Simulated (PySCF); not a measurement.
**Calculated NMR parameters of benzofuran**

| Quantity | Value |
| --- | --- |
| Formula | C8H6O |
| SMILES | c1ccc2occc2c1 |
| InChI | InChI=1S/C8H6O/c1-2-4-8-7(3-1)5-6-9-8/h1-6H |
| Point group of the computed structure | Cs |
| Degrees of unsaturation | 6 |
| Carbon signals | 8 |
| Proton signals | 6 |

Structure with atom numbers: `[cH:1]1[cH:2][cH:3][c:4]2[o:5][cH:6][cH:7][c:8]2[cH:9]1`; H(Xn) means a hydrogen on atom n.

[PySCF: PBE0-D3(BJ)/def2-SVP structure; GIAO PBE0/pcSseg-1 shieldings; B3LYP/pcJ-1 coupling constants (without the spin–dipole term); no relativistic terms; no solvent; one conformer]

Chemical shifts δ = σref − σ; TMS for 1H (σref 31.27) and 13C (σref 184.41); 17O (σref 334.56) against H2O, all at this level.

| carbon | δC, type | δH (multiplicity, J in Hz) | HMBC from (abs. J ≥ 3 Hz) | span of the C tensor (ppm) |
| --- | --- | --- | --- | --- |
| C1 | 128.1, CH | 7.41 (m) | H(C3) | 229 |
| C2 | 129.2, CH | 7.44 (m) | H(C9) | 226 |
| C3 | 116.4, CH | 7.63 (m) | H(C1) | 190 |
| C4 | 158.2, C | – | H(C9), H(C6), H(C2), H(C7) | 164 |
| C6 | 149.6, CH | 7.57 (d, 2.7) | H(C7) | 155 |
| C7 | 111.9, CH | 6.91 (d, 2.7) | H(C9), H(C6) | 167 |
| C8 | 131.7, C | – | H(C3), H(C6), H(C1), H(C7) | 186 |
| C9 | 126.4, CH | 7.82 (m) | H(C2) | 211 |

Other nuclei:
```tsv
atoms	nucleus	environment	δ (ppm)	σ (ppm)
O5	17O	aromatic ring oxygen	262.5	72.1
```

Selected couplings (Hz, signed; the shortest-range and largest first, 30 at most; isotopes 13C, 1H): 1J(C6,H(C6)) 209.8, 1J(C7,H(C7)) 185.8, 1J(C3,H(C3)) 171.2, 1J(C9,H(C9)) 168.2, 1J(C2,H(C2)) 167.7, 1J(C1,H(C1)) 166.7, 3J(H(C2),H(C3)) 9.3, 3J(H(C1),H(C9)) 8.7, 3J(H(C1),H(C2)) 8.1, 3J(H(C6),H(C7)) 2.7.

1. Carbon types of the structure: 2 × C, 6 × CH, which accounts for all hydrogens.
2. δC 158.2, 131.7: ring-fusion aromatic carbon.
3. δC 149.6: aromatic CH next to the ring oxygen.
4. δC 129.2, 128.1, 126.4, 116.4, 111.9: aromatic CH.
5. δH 7.82, 7.63, 7.44, 7.41, 6.91: hydrogen on an aromatic CH; it sits in the deshielding region of the aromatic ring current.
6. δH 7.57: hydrogen on an aromatic CH next to the ring oxygen; the ring current deshields protons in the ring plane.

Splittings below 1 Hz are ignored in the labels, and close J values are merged. Unscaled 3J(H,H) at this level run about 10 % above measured values. Shifts are as computed. Against solution values, carbons near 30 ppm lie about +2 ppm off and those near 130 ppm about +5 ppm. Of 1211 compounds with measured shifts, 218 miss one by over three times the rms of a fit or turn the order of signals round; such compounds aren't used in these exercises. Unscaled 17O shifts of doubly bonded oxygen tend to come out too high, by tens of ppm or more. Experimental scales use liquid or dissolved standards, which lie at an offset from isolated H2O (liquid H2O: subtract about 36 ppm).

Wall-clock times with 15 atoms in the input: PBE0/pcSseg-1 NMR shielding, 26 s; B3LYP/pcJ-1 indirect spin-spin coupling, 58 s. They ran on one thread (processor not recorded). The times give a sense of scale, and aren't a controlled comparison.
